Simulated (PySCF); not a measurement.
C2H7N2, SMILES C(N)C[NH], multiplicity 2. The structure is a stationary point at PBE-D3(BJ)/def2-SVP. The isomer is the one that the SMILES or the coordinates give; other isomers of the formula were not compared. Other conformers were not sampled.

Computed equilibrium geometry at PBE-D3(BJ)/def2-SVP (PySCF confirms it by a frequency run) as bond lengths and angles (one conformer of several):
Atoms: N1 C2 C3 N4 H5 H6 H7 H8 H9 H10 H11. Bonded distances (Å): N1–C2 1.431, N1–H5 1.044, C2–C3 1.537, C2–H6 1.117, C2–H7 1.125, C3–N4 1.460, C3–H8 1.113, C3–H9 1.122, N4–H10 1.029, N4–H11 1.028. Bond angles (°): C2–N1–H5 106.2, N1–C2–C3 117.3, N1–C2–H6 109.2, N1–C2–H7 108.4, C3–C2–H6 110.2, C3–C2–H7 106.8, H6–C2–H7 103.9, C2–C3–N4 110.5, C2–C3–H8 108.1, C2–C3–H9 108.1, N4–C3–H8 108.4, N4–C3–H9 115.3, H8–C3–H9 106.1, C3–N4–H10 109.5, C3–N4–H11 110.0, H10–N4–H11 105.3.
Charge 0, spin multiplicity 2.
